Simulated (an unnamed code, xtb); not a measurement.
One start, two levels: C5H6Si (intended: SMILES [SiH]1=CC=CC=C1), flat start with 0.12 A of noise.

```xyz
12

Si    -0.1525     1.1090    -1.0775
C      1.2467     0.2732    -0.7415
C      1.3402    -0.9144     0.0047
C      0.0287    -1.0870     1.2609
C     -1.2077    -0.2823     0.9240
C     -1.4920     0.7358    -0.2416
H     -0.1183     2.3092    -1.8995
H      2.1866     0.6137    -1.6891
H      2.4717    -1.4919     0.3681
H      0.0917    -2.0423     1.7634
H     -2.0439    -0.6304     1.6320
H     -2.3511     1.4073    -0.3039
```
Charge 0, spin multiplicity 1.

With GFN2-xTB (xtb) the first stationary point (minimum) lies 611.7 kJ/mol below the start; the intended bonds are there; point group C2v.

Question: What does PBE-D3(BJ)/def2-TZVP, restricted as run in the unnamed code give from the same start?

Answer: The same connectivity: the first stationary point (minimum) lies 496.7 kJ/mol below the start; the intended bonds are there; point group C2v.
Bond lengths (Å): Si1–C2 1.774, Si1–C6 1.774, Si1–H7 1.487, C2–C3 1.401, C2–H8 1.091, C3–C4 1.403, C3–H9 1.095, C4–C5 1.403, C4–H10 1.092, C5–C6 1.401, C5–H11 1.095, C6–H12 1.091; angles (°): C2–Si1–C6 109.8, C2–Si1–H7 125.1, C6–Si1–H7 125.1, Si1–C2–C3 116.7, Si1–C2–H8 124.7, C3–C2–H8 118.7, C2–C3–C4 125.8, C2–C3–H9 117.7, C4–C3–H9 116.5, C3–C4–C5 125.3, C3–C4–H10 117.3, C5–C4–H10 117.3, C4–C5–C6 125.7, C4–C5–H11 116.5 (the first ones only).  Bonds are judged by distance (1.2 times the sum of covalent radii, 1.32 for bridging hydrogen, 1.5 where pieces are held stiffly; atoms across a flat four-ring of two O, N, S or halogen bridges, and doubly bridged s-block atoms, are not joined).
